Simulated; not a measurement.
Reaction (ligand exchange at a Zn–N bond): `[NH2][Zn][OH]` + H₂Se → `[OH][Zn][SeH]` + NH₃

Program: an electronic-structure code. Geometries: PBE0-D4/def2-TZVP. ΔE: electronic, gas phase. CCSD(T)/CBS is the MP2 limit (def2-TZVPP, def2-QZVPP) plus CCSD(T) − MP2 in def2-TZVPP, frozen cores. This one scheme is used for every species. DFT in def2-TZVPP. HSE06 is defined as in plane-wave codes. For Se outer-core shells are correlated without core-valence functions, which leaves a few kJ/mol of doubt a bond. Scalar relativity is left out up to krypton. One conformer a species, not always the lowest.

`[NH2][Zn][OH]`:

```xyz
6

N     0.597   -0.207   -1.295
Zn    0.058    0.016    0.419
O    -0.234    0.190    2.157
H     0.520    0.603   -1.893
H     0.198   -0.994   -1.787
H    -1.139    0.393    2.400
```

H₂Se:

Cartesian coordinates in Å:
```
Se 0.355 -0.345 -0.472
H -0.776 0.588 -0.517
H 0.421 -0.242 0.989
```

`[OH][Zn][SeH]`:

Cartesian coordinates in Å:
```
O -1.053 1.473 0.644
Zn -0.090 0.017 0.317
Se 1.029 -1.925 -0.051
H -0.584 2.306 0.573
H 0.698 -1.871 -1.482
```

NH₃:

Z-matrix (Å, degrees):
```
N
H 1 1.013
H 1 1.013 2 107.1
H 1 1.013 2 107.1 3 -114.5
```

Question: Is it downhill or uphill in electronic energy at CCSD(T)/CBS, and by how much? (Best estimate.)

Answer: Computed: Downhill: ΔE = -102.8 kJ/mol.

Question: What do these levels give: r2SCAN0-D4, ωB97X-V, PBE, HSE06, SCS-MP2/def2-TZVPP, HF/def2-QZVPP? (Best estimate.)

Answer: the program gave: r2SCAN0-D4 -105.2, ωB97X-V -96.9, PBE -95.5, HSE06 -103.4, SCS-MP2/def2-TZVPP -91.9, HF/def2-QZVPP -116.5 kJ/mol.

Question: What do rigid-rotor, harmonic-oscillator terms from PBE0-D4/def2-TZVP frequencies (298.15 K, 1 bar) make of the CCSD(T)/CBS value? (Best estimate.)

Answer: Computed: ΔZPE = +9.7 kJ/mol, ΔH = -92.1 kJ/mol, ΔS = -1 J/(mol·K), ΔG = -91.8 kJ/mol.

Largest T1 diagnostic among the species: 0.017.

From BLYP to BHLYP (50 % exact exchange), in def2-TZVPP and without D4, ΔE moves by −13.9 kJ/mol. In def2-TZVPP, CCSD(T) changes the Hartree–Fock value by +23.1 kJ/mol (the triples alone add +1.9 kJ/mol) and MP2 by +23.6 kJ/mol. Leaving LDA and LC-ωPBE aside and taking each functional with its dispersion term where it has one, the values, not all of them listed here, spread over 15.5 kJ/mol, from BHLYP-D4 to BLYP-D4. LDA lies +7.1 kJ/mol from PBE without D4.

Wall times of runs on species here (3 to 6 atoms): BLYP-D4/def2-TZVPP single point (4 runs), 0.46 to 2.4 s each on 2 to 4 threads; PBE0-D4/def2-TZVPP single point (4 runs), 0.46 to 3.6 s each on 2 to 4 threads; BHLYP-D4/def2-TZVPP single point (4 runs), 0.55 to 3.9 s each on 2 to 4 threads; r2SCAN0-D4/def2-TZVPP single point (4 runs), 0.86 to 7 s each on 2 to 4 threads; CCSD(T)/def2-QZVPP single point (2 runs), 7.5 to 10 s each on 2 threads; PBE0-D4/def2-TZVP vibrational analysis (4 runs), 4.5 to 88 s each on 2 to 4 threads. They ran on AMD EPYC 7R13 or Arm Neoverse V1 (where recorded). Some hosts were shared, so the times are rough. The program was a development build.
